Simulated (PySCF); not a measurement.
HF2O, charge +1, singlet, geometry from GFN2-xTB.

Here is a job for PySCF.
```python
from pyscf import gto, scf, dft

mol = gto.M(
    atom='''
F    -0.02102198    1.09099780   -0.29497178
O     0.15918872    0.00284033    0.49466221
F    -0.05000597   -1.09574117   -0.27308818
H    -0.63425824    0.01996772    1.15524200
''',
    basis='def2-tzvp',
    charge=1,
    verbose=5,
)

mf = dft.RKS(mol)
mf.xc = 'b3lyp'
mf = mf.density_fit(auxbasis='def2-universal-jkfit')
mf.kernel()
mf.analyze()
```

Question: Estimate the HOMO energy that DF-B3LYP/def2-TZVP (PySCF) returns for this input.

Answer: -19.78 eV

Question: What number of basis functions does DF-B3LYP/def2-TZVP give?

Answer: 99

Question: Give the HOMO-LUMO gap at the level DF-B3LYP/def2-TZVP.

Answer: 8.00 eV

Question: What nuclear repulsion energy does DF-B3LYP/def2-TZVP give?

Answer: 84.8759 Eh
